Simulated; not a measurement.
Isoelectronic series with 31 electrons, all held in the configuration [Ar] 3d10 4s2 4p1, which need not be the ground one along the series. Method: non-relativistic Kohn-Sham, PBE, spin-polarised, spherical densities, point nucleus; open shells are filled with parallel spins first (spin-orbit coupling, left out, can overturn this in heavy ions); computed with a radial shooting solver on a logarithmic mesh with Libxc functionals. Total energies (hartree) and orbital eigenvalues (hartree) (* marks an orbital that is empty in some or all of the ions):

ion    E (hartree)   4p down*      4p up    4s down
Ga     -1924.57049   -0.07901   -0.10684   -0.30439
Ag16+  -5103.23071  -14.16887  -14.27758  -15.48563
Cs24+   -7288.7297  -27.53198  -27.67303  -29.37252
Eu32+   -9870.6850  -44.94330  -45.11595  -47.30668
Lu40+  -12848.9047  -66.38074  -66.58461  -69.26685
Au48+  -16223.2920  -91.83399  -92.06888  -95.24296
Fr56+  -19993.7924  -121.2976  -121.5634  -125.2296
Am64+  -24160.3730  -154.7684  -155.0649  -159.2235
Lr72+  -28723.0124  -192.2443  -192.5715  -197.2227

Estimate the row of Rg80+.

Answer. E (hartree) -33681.6963; 4p down* -233.7240; 4p up -234.0820; 4s down -239.2259.

Time and hardware: 10 timed runs behind this took 0.14 to 0.24 s of wall time each (median 0.17 s), on one thread (processor not recorded).
